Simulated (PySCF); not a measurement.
An unknown gives this computed stick spectrum. Computed with TDDFT PBE0/def2-SVPD, vertical, gas phase, core orbitals frozen in the response in PySCF 2.14.0, density-fitted response routines. Geometries: PBE0-D3(BJ)/def2-SVP, one conformer each.

```tsv
state	λ (nm)	f
S1	177.1	0.028
S2	166.4	0.013
S3	161.5	0.0004
S4	161.2	0.0009
S5	155.9	0.028
S6	154.9	0.010
S7	153.2	0.0056
S8	147.9	0.011
S9	147.5	0.012
S10	145.0	0.016
```

Question: Which structure fits?
A. `Nc1ccc(O)cc1`
B. `COC(C(C)C)OC`
C. `C[C@H](O)CC(C)(C)O`

Answer: B. Its S1, at 7.00 eV, is the highest among the candidates; the nearest of the others has S1 at 6.60 eV. S1 is HOMO→LUMO (95%). Löwdin shares by element: HOMO oxygen 55%, carbon 17% or more (atoms not listed hold the other 28%); LUMO carbon 24% or more, hydrogen 14% or more (atoms not listed hold the other 62%). At the same level the other candidates give, for their lowest levels:
- `C[C@H](O)CC(C)(C)O`: 188 nm (f 0.010); 174 nm (f 0.020); 166 nm (f 0.015); 161 nm (f 0.019); 159 nm (f 0.023); T1 6.52 eV; HOMO -7.31, LUMO 0.20 eV
- `Nc1ccc(O)cc1`: 283 nm (f 0.052); 240 nm (f 0.001); 239 nm (f 0.027); 224 nm (f 0.150); 207 nm (f 0.000); T1 3.39 eV; HOMO -5.53, LUMO -0.25 eV

The values belong to the conformer `[CH3:1][O:2][CH:3]([O:4][CH3:5])[CH:6]([CH3:7])[CH3:8]`: C1–O2–C3–O4 -63°, O2–C3–O4–C5 157°, O2–C3–C6–C7 62°.
Triplets come from the Tamm–Dancoff approximation.

Timing: 3 timed runs behind this (TDDFT PBE0/def2-SVPD; inputs of 15 to 22 atoms) took 72 s to 9.5 min of wall time each, on one thread of Arm Neoverse N1 (where recorded). Some hosts were shared with other jobs.
